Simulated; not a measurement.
Reactions of `C[Si](F)(S)Cl`.

Gas-phase electronic energies from the program, PBE0-D4/def2-TZVP geometries. CCSD(T)/CBS adds triple-zeta CCSD(T) − MP2 to the extrapolated MP2 energy (def2 sets, frozen cores). This one scheme is used for every species. DFT in def2-TZVPP. def2 core potentials past Kr. For In, Ti outer-core shells are correlated without core-valence functions, which leaves a few kJ/mol of doubt a bond. Scalar relativity is left out up to krypton. One conformer a species, not always the lowest.

```json
{"reaction": "`C[Si](F)(S)Cl` + `[SiH3][In]([Cl])[Cl]` → `F[Si](S)(Cl)Cl` + `[CH3][In]([SiH3])[Cl]`", "HF/CBS(def2) (kcal/mol)": "18.3", "PBE0-D4 (kcal/mol)": "13.6", "B2PLYP (kcal/mol)": "13.9"}
{"reaction": "`C[Si](F)(S)Cl` → `FC[SiH](S)Cl`", "HF/CBS(def2) (kcal/mol)": "64.4", "PBE0-D4 (kcal/mol)": "62.5", "B2PLYP (kcal/mol)": "64.2"}
{"reaction": "`C[Si](F)(S)Cl` + NH₃ → `C[Si](N)(F)Cl` + H₂S", "HF/CBS(def2) (kcal/mol)": "-5.7", "PBE0-D4 (kcal/mol)": "-0.8", "B2PLYP (kcal/mol)": "-2.8"}
{"reaction": "`C[Si](F)(S)Cl` + `[F][Ti]([Cl])([Cl])[Cl]` → `C[Si](S)(Cl)Cl` + `[F][Ti]([F])([Cl])[Cl]`", "HF/CBS(def2) (kcal/mol)": "7.8", "PBE0-D4 (kcal/mol)": "5.1", "B2PLYP (kcal/mol)": "8.1"}
{"reaction": "`C[Si](F)(S)Cl` + `CCO[SiH2]OC` → `CCO[Si](C)(F)Cl` + `CO[SiH2]S`", "HF/CBS(def2) (kcal/mol)": "-3.1", "PBE0-D4 (kcal/mol)": "-2.3", "B2PLYP (kcal/mol)": "-2.1"}
{"reaction": "`C[Si](F)(S)Cl` + `BO` → `BO[Si](C)(F)S` + HCl", "HF/CBS(def2) (kcal/mol)": "-2.4", "PBE0-D4 (kcal/mol)": "2.4", "B2PLYP (kcal/mol)": "0.6"}
{"reaction": "`C[Si](F)(S)Cl` + `N=C=O` → `C[Si](F)(Cl)N=C=O` + H₂S", "HF/CBS(def2) (kcal/mol)": "-15.5", "PBE0-D4 (kcal/mol)": "-8.7", "B2PLYP (kcal/mol)": "-11.0"}
{"reaction": "`C[Si](F)(S)Cl` + H₂ → `C[SiH](F)S` + HCl", "HF/CBS(def2) (kcal/mol)": "16.5", "PBE0-D4 (kcal/mol)": "20.7", "B2PLYP (kcal/mol)": "19.6"}
{"reaction": "`C[Si](F)(S)Cl` + `C=O` → `C[Si](S)(Cl)C=O` + H–F", "HF/CBS(def2) (kcal/mol)": "44.6", "PBE0-D4 (kcal/mol)": "35.6", "B2PLYP (kcal/mol)": "39.3"}
{"reaction": "`C[Si](F)(S)Cl` + `[OH][AlH2]` → `C[Si](F)(Cl)[O][AlH2]` + H₂S", "HF/CBS(def2) (kcal/mol)": "-26.1", "PBE0-D4 (kcal/mol)": "-17.1", "B2PLYP (kcal/mol)": "-20.0"}
```

Problem. Give the CCSD(T)/CBS values in the same order. (Best estimate.)

Solution. The program gave: 13.4, 65.2, -2.0, 8.0, -2.3, 0.3, -10.3, 20.7, 37.2, -19.6 kcal/mol.

Largest T1 diagnostic: 0.024, for `[F][Ti]([Cl])([Cl])[Cl]`.

Wall times of runs on species here (2 to 16 atoms): PBE0-D4/def2-TZVPP single point (26 runs), 0.05 to 7 s each on 2 to 4 threads, plus one NVIDIA H100 GPU for 4 of the runs; CCSD(T)/def2-TZVPP single point (26 runs), 0.1 s to 7 min each on 2 to 4 threads, plus one NVIDIA H100 GPU for 6 of the runs; PBE0-D4/def2-TZVP relaxation (26 runs), 0.15 s to 4.5 min each on 2 to 4 threads, plus one NVIDIA H100 GPU for 5 of the runs; PBE0-D4/def2-TZVP vibrational analysis (20 runs), 0.15 s to 3.5 min each on 2 to 4 threads, plus one NVIDIA H100 GPU for 3 of the runs. They ran on various AMD EPYC, Arm Neoverse and Intel Xeon processors (where recorded). Some hosts and some GPUs were shared with other jobs. The program was a development build.
